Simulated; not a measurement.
Species: the titanium ion Ti15+. Configuration: [He] 2s2 2p3. All-electron calculation, scalar-relativistic Kohn-Sham, revPBE, spin-polarised, spherical densities, finite nucleus; open shells are filled with parallel spins first; Fermi nuclear charge, rms radius 3.5921 fm. Program: a radial shooting solver on a logarithmic mesh with Libxc functionals.

Local quantities along the radius. ELF = 1/(1 + alpha^2) is the electron localisation function; alpha = (tau - tau_W)/tau_unif compares the Pauli kinetic energy density with that of the uniform gas (summed over spins). tau is taken from the large components.

```
   r/bohr * ELF (the largest magnitude, 1, reaches the edge; | marks zero)
 0.002775 |                                                      *
 0.003055 |                                                      *
 0.003389 |                                                      *
 0.003731 |                                                      *
 0.004107 |                                                      *
 0.004521 |                                                      *
 0.004976 |                                                      *
 0.005477 |                                                      *
 0.006029 |                                                      *
  0.00669 |                                                      *
 0.007364 |                                                      *
 0.008106 |                                                      *
 0.008923 |                                                      *
 0.009822 |                                                      *
  0.01081 |                                                      *
   0.0119 |                                                      *
  0.01321 |                                                      *
  0.01454 |                                                      *
    0.016 |                                                      *
  0.01761 |                                                      *
  0.01939 |                                                      *
  0.02134 |                                                      *
  0.02349 |                                                      *
  0.02607 |                                                      *
  0.02869 |                                                      *
  0.03158 |                                                      *
  0.03477 |                                                      *
  0.03827 |                                                      *
  0.04212 |                                                      *
  0.04637 |                                                     *
  0.05145 |                                                     *
  0.05664 |                                                    *
  0.06234 |                                                  *
  0.06862 |                                              *
  0.07554 |                                         *
  0.08315 |                                 *
  0.09153 |                        *
   0.1016 |                 *
   0.1118 |             *
   0.1231 |            *
   0.1355 |              *
   0.1491 |                  *
   0.1641 |                        *
   0.1807 |                                *
   0.2005 |                                        *
   0.2207 |                                            *
   0.2429 |                                              *
   0.2674 |                                                *
   0.2943 |                                                *
    0.324 |                                                *
   0.3566 |                                                *
   0.3957 |                                               *
   0.4356 |                                             *
   0.4794 |                                         *
   0.5278 |                                   *
   0.5809 |                           *
   0.6395 |                 *
   0.7039 |        *
    0.781 |  *
   0.8597 |*
   0.9464 *
    1.042 *
```

On this mesh the ELF has minima near r = 0.12 bohr, which separate the shells, and maxima near 0.32 (0.90).

The calculation behind this took 0.1 s (wall time) on one thread (processor not recorded).
